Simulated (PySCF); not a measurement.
Geometry (Å), X unknown:
| atom | x | y | z |
| --- | --- | --- | --- |
| F1 | -1.54 | -1.03 | 0.81 |
| C2 | -1.16 | -0.49 | -0.39 |
| C3 | 0.33 | -0.25 | -0.42 |
| C4 | 0.77 | 0.69 | 0.68 |
| X5 | 2.69 | 0.94 | 0.71 |
| H6 | -1.72 | 0.46 | -0.54 |
| H7 | -1.46 | -1.18 | -1.20 |
| H8 | 0.85 | -1.22 | -0.30 |
| H9 | 0.61 | 0.15 | -1.40 |
| H10 | 0.33 | 1.69 | 0.56 |
| H11 | 0.49 | 0.30 | 1.67 |

Total charge 0, multiplicity 1, PBE0-D3(BJ)/def2-SVP geometry.

GIAO shieldings of the other atoms, PBE0, dyall-v2z on X and pcJ-1 elsewhere, two-component X2C with screened spin–orbit coupling, gas phase (PySCF).

| atoms | spin-free (ppm) | with spin–orbit (ppm) |
| --- | --- | --- |
| F1 | 421.7 | 426.3 |
| C2 | 100.8 | 101.9 |
| C3 | 145.2 | 147.0 |
| C4 | 143.8 | 157.6 |
| H6/H7 | 26.95 | 27.01 |
| H8/H9 | 29.53 | 29.47 |
| H10/H11 | 28.04 | 28.07 |

The difference holds spin–orbit coupling and the nuclei's own spin-dependent field terms, which count from fluorine on.

Problem. What is X, and roughly what is its own shielding with spin–orbit coupling?

Solution. X is bromine (Br); σ = 2653 ppm at X5. The compound is `InChI=1S/C3H6BrF/c4-2-1-3-5/h1-3H2`.

Cost: of two timed runs behind this (PBE0/pcJ-1 Br:dyall-v2z NMR shielding; inputs of 11 atoms), the shorter took 31 s of wall time and the longer 80 s, on one thread of AMD EPYC 9B14. The hosts were shared, so the times are rough.
